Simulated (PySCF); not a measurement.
# Electronic structure of Po⁻ (polonium, charge -1) at the UHF level

Configuration: [Xe] 4f14 5d10 6s2 6p5, 2P determinant. Computed with PySCF 2.14 in def2-QZVPPD with the def2 core potential (60 electrons) (8s7p5d4f1g, 91 functions), with a scalar-relativistic core potential.

| Item | Value |
| --- | --- |
| Total energy | -236.760491 hartree |
| One-electron energy | -418.3521 hartree |
| Hartree (Coulomb) energy | 198.9430 hartree |
| Exchange energy | -17.3514 hartree |
| ⟨S²⟩ | 0.7616 |
| ⟨L²⟩ | 2.051 |
| Sum of ⟨r⟩ | 39.07 bohr |
| Sum of ⟨r²⟩ | 91.42 bohr² |
| Traceless quadrupole moment −½Σ⟨3z² − r²⟩ along its main axis | 4.89 e·bohr² |

| shell | electrons | mean orbital energy (hartree) | spread (hartree) | rms radius, mean of both spins (bohr) |
| --- | --- | --- | --- | --- |
| 5s α | 1 | -6.98770 | 0 | 0.875 |
| 5s β | 1 | -6.98264 | 0 | 0.875 |
| 5p α | 3 | -4.42398 | 0.01534 | 0.990 |
| 5p β | 3 | -4.42009 | 0.00329 | 0.990 |
| 5d α | 5 | -1.31119 | 0.01946 | 1.26 |
| 5d β | 5 | -1.30589 | 0.00939 | 1.26 |
| 6s α | 1 | -0.60478 | 0 | 2.32 |
| 6s β | 1 | -0.53271 | 0 | 2.32 |
| 6p α | 3 | -0.10249 | 0.04842 | 3.39 |
| 6p β | 2 | -0.06797 | 0 | 3.39 |

Energies and moments cover only the electrons outside the core potential. Spin-orbit coupling, absent here, splits the open shell strongly.
